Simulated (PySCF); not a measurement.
A species of formula C6H12O2Si has this rotational fingerprint, computed with PBE0/pcSseg-1 in PySCF (dipole) on a GFN2-xTB geometry, gas phase:

| Quantity | Value |
| --- | --- |
| Rotational constants | A = 2614, B = 717.2, C = 644.5 MHz |
| Dipole components | \|μa\| = 2.42 D, \|μb\| = 1.19 D, \|μc\| = 2.03 D |
| Inertial defect | -113.82 u·Å² |
| κ | -0.93 |

Task: Which structure is it? (One computed conformer of each.)
A. `[CH3:1][C:2](=[O:3])[C@@H:4]1[CH2:5][C@H:6]1[O:7][CH2:8][SiH3:9]` with C1–C2–C4–C5 -153°, C5–C6–O7–C8 160°, C6–O7–C8–Si9 -177°
B. `[CH2:1]=[C:2]([CH3:3])[O:4][C@@H:5]1[SiH2:6][C@H:7]1[O:8][CH3:9]` with C1–C2–O4–C5 1°, C2–O4–C5–Si6 149°, Si6–C7–O8–C9 -84°
C. `[CH3:1][C:2]([CH:3]=[O:4])([CH:5]=[O:6])[CH2:7][CH2:8][SiH3:9]` with C1–C2–C3–O4 -167°, C1–C2–C5–O6 -11°, C1–C2–C7–C8 56°, C2–C7–C8–Si9 174°
D. `[CH2:1]=[C:2]1[CH2:3][O:4][C@@H:5]([CH2:6][OH:7])[CH2:8][SiH2:9]1` with O4–C5–C6–O7 -59°, C5–C6–O7–H 50°, C1–C2–C3–O4 129°, C2–C3–O4–C5 70°, C3–O4–C5–C6 163°, O4–C5–C8–Si9 56°
E. `[CH3:1][O:2][CH2:3][C@@H:4]1[CH2:5][C@:6]1([SiH3:7])[CH:8]=[O:9]` with C1–O2–C3–C4 71°, O2–C3–C4–C5 -105°, C5–C6–C8–O9 152°

Result: E. It is COC[C@@H]1C[C@]1([SiH3])C=O, a near-prolate asymmetric top, point group C1. The candidates at the same level (rigid rotor, commonest isotopes):

| SMILES | A (MHz) | B (MHz) | C (MHz) | μa (D) | μb (D) | μc (D) | Δ (u·Å²) | point group | rotor |
| --- | --- | --- | --- | --- | --- | --- | --- | --- | --- |
| CC(=O)[C@@H]1C[C@H]1OC[SiH3] | 2920 | 572.6 | 525.9 | 1.22 | 1.68 | 1.39 | -94.71 | C1 | near-prolate asymmetric top |
| C=C1CO[C@@H](CO)C[SiH2]1 | 2608 | 894.8 | 704.5 | 2.11 | 0.35 | 0.02 | -41.19 | C1 | asymmetric top |
| CC(C=O)(C=O)CC[SiH3] | 2211 | 703.6 | 639.0 | 1.50 | 0.90 | 1.41 | -155.91 | C1 | near-prolate asymmetric top |
| COC[C@@H]1C[C@]1([SiH3])C=O | 2614 | 717.2 | 644.5 | 2.42 | 1.19 | 2.03 | -113.82 | C1 | near-prolate asymmetric top |
| C=C(C)O[C@@H]1[SiH2][C@H]1OC | 2236 | 846.6 | 657.1 | 1.18 | 0.33 | 1.12 | -53.91 | C1 | asymmetric top |

`C=C(C)O[C@@H]1[SiH2][C@H]1OC` has B 18 % too high; `CC(C=O)(C=O)CC[SiH3]` has A 15 % too low; `CC(=O)[C@@H]1C[C@H]1OC[SiH3]` has B 20 % too low; `C=C1CO[C@@H](CO)C[SiH2]1` has B 25 % too high. No structure here is proved a minimum.

Cost: 5 timed runs behind this (PBE0/pcSseg-1 NMR shielding; inputs of 21 atoms) took 67 s to 2.5 min of wall time each (median 86 s), on one thread of various Arm Neoverse and Intel Xeon processors. The hosts were shared, so the times are rough.
